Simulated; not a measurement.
All-electron atom: neutral plutonium in [Rn] 5f6 7s2 (the NIST ground configuration).

Method: Dirac Kohn-Sham, PBEsol, spin-unpolarised, spherical densities, point nucleus; open shells fill j = l - 1/2 first; computed with a radial shooting solver on a logarithmic mesh with Libxc functionals.

Energy parts (eV):
| part | energy |
|---|---|
| total | -807768.47 |
| kinetic | 1003750.07 |
| electron-nucleus | -2098704.35 |
| Hartree | 300554.17 |
| exchange-correlation | -13368.36 |

Orbitals (lengths in bohr, moments of r in powers of bohr):
orbital,occ.,eigenvalue (eV),<1/r>,small-component weight
1s1/2,2,-122063.3,128.0,1.34e-01
2s1/2,2,-22980.55,32.50,3.18e-02
2p1/2,2,-22168.62,32.36,3.19e-02
2p3/2,4,-17905.73,23.36,2.67e-02
3s1/2,2,-5838.524,11.78,1.09e-02
3p1/2,2,-5470.705,11.67,1.09e-02
3p3/2,4,-4482.868,9.285,9.36e-03
3d3/2,4,-3907.728,9.190,9.25e-03
3d5/2,6,-3709.844,8.721,8.88e-03
4s1/2,2,-1503.910,5.051,4.00e-03
4p1/2,2,-1337.443,4.934,3.90e-03
4p3/2,4,-1076.998,4.115,3.31e-03
4d3/2,4,-814.1445,3.938,3.10e-03
4d5/2,6,-766.6135,3.773,2.96e-03
4f5/2,6,-420.6710,3.515,2.62e-03
4f7/2,8,-408.0529,3.453,2.56e-03
5s1/2,2,-334.9480,2.256,1.32e-03
5p1/2,2,-269.3253,2.142,1.22e-03
5p3/2,4,-205.9879,1.834,1.01e-03
5d3/2,4,-110.4051,1.612,8.08e-04
5d5/2,6,-101.0125,1.548,7.62e-04
5f5/2,6,-2.0969,0.9683,3.29e-04
5f7/2,0,-1.1067,0.9290,3.07e-04
6s1/2,2,-48.5044,0.9403,3.14e-04
6p1/2,2,-29.6960,0.8270,2.47e-04
6p3/2,4,-19.8604,0.6932,1.81e-04
7s1/2,2,-3.8685,0.3037,3.34e-05

The highest occupied level is 5f5/2 at -2.097 eV. Summed over all electrons, <r^2> = 97.78 bohr^2, which gives a Langevin (diamagnetic) susceptibility term of -77.4 x 10^-6 cm^3/mol.

The calculation behind this needed 0.25 s on one thread (processor not recorded).
